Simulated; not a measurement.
Consider the formal exchange of groups at a Ge–H bond: `[Cl][GeH2][SeH]` + `CC(C)C(C)Cl` → `[CH3][GeH]([Cl])[SeH]` + `CCC(C)Cl`.

Isolated molecules relaxed with PBE0-D4/def2-TZVP; ΔE leaves out vibrations. CCSD(T)/CBS adds triple-zeta CCSD(T) − MP2 to the extrapolated MP2 energy (def2 sets, frozen cores). DFT in def2-TZVPP. HSE06 is defined as in plane-wave codes. For Ge, Se outer-core shells are correlated without core-valence functions, which leaves a few kJ/mol of doubt a bond. Scalar relativity is left out up to krypton. One conformer a species, not always the lowest.

| level | ΔE (kcal/mol) |
| --- | --- |
| PBE-D4 | -12.0 |
| revPBE-D4 | -11.3 |
| BLYP-D4 | -12.2 |
| PBE0-D4 | -11.8 |
| HSE06-D4 | -11.9 |
| CCSD/def2-SVP | -8.7 |
| SCS-MP2/def2-TZVPP | -11.9 |
| HF/def2-QZVPP | -12.0 |

(1) What does CCSD(T)/CBS give? (An estimate is asked.)

Largest T1 diagnostic among the species: 0.009.

## Answers

(1) Computed: -11.8 kcal/mol. The listed levels differ from it by -0.2, 0.5, -0.4, 0.0, -0.1, 3.1, -0.1, -0.2 kcal/mol.

Leaving LDA and LC-ωPBE aside and taking each functional with its dispersion term where it has one, the values, not all of them listed here, spread over 1.8 kcal/mol, from B2PLYP to B97M-V. LDA lies +2.7 kcal/mol from PBE without D4. From BLYP to BHLYP (50 % exact exchange), in def2-TZVPP and without D4, ΔE moves by +1.3 kcal/mol. At CCSD(T), def2-SVP lies +3.4 kcal/mol from the extrapolated value and def2-TZVPP +0.1 kcal/mol.

CCSD(T)/CBS has its own doubt, a few kJ/mol and more with outer-core shells, so smaller differences from it don't rank the levels.

Wall times of runs on species here (6 to 17 atoms): revPBE-D4/def2-TZVPP single point (4 runs), 2 to 2.2 s each on 2 to 4 threads, plus one NVIDIA H100 GPU for one of the runs; PBE0-D4/def2-TZVP vibrational analysis (3 runs), 2.8 to 3.1 min each on 2 to 4 threads. They ran on various AMD EPYC and Arm Neoverse processors (where recorded). Some hosts and some GPUs were shared, so the times are rough. The program was a development build.
